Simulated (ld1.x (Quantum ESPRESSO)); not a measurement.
O (Z = 8): excitation energies, all-electron against RRKJ

O, norm-conserving RRKJ (Kleinman–Bylander form), made with ld1.x (Quantum ESPRESSO) 7.5 (PBE, non-relativistic). Core [He], reference 2s1.75 2p4.25. Waves: 2s (bound): rc 0.85 bohr; 2p (bound): rc 2.05 bohr. Local part: all-electron potential smoothed inside 1.10 bohr (lloc = -2). Core correction: a·sin(br)/r model core inside 0.40 bohr. rho0 = 0.02.

Energies are relative to the spin-unpolarised reference configuration 2s1.75 2p4.25; without spin polarisation the order of configurations can differ from experiment. The frozen-core shift is the all-electron ΔE with the core orbitals held at their reference shape minus the fully relaxed ΔE.

```
valence configuration  charge  ΔE all-electron (eV)  error AE − PS (meV)  frozen-core shift (meV)
              2s2 2p4       0                -3.721                 -2.1                      0.0
              2s2 2p3      +1                12.719                 +173                     +0.1
              2s2 2p2      +2                46.312                +1068                     +1.1
              2s1 2p5       0                11.176                  -18                     +0.2
              2s1 2p4      +1                27.888                 -150                     +0.4
            2s2 2p4.3    -0.3                -5.845                  -11                      0.0
              2s2 2p0      +4               177.086                +9371                      +23
```

Levels in the configuration 2s2 2p4.3:

```json
{"level": "2s", "all-electron (eV)": "-19.935", "pseudo (eV)": "-19.853"}
{"level": "2p", "all-electron (eV)": "-5.197", "pseudo (eV)": "-5.174"}
```

Time and hardware: the run behind this took 1.3 s on one thread (processor not recorded).
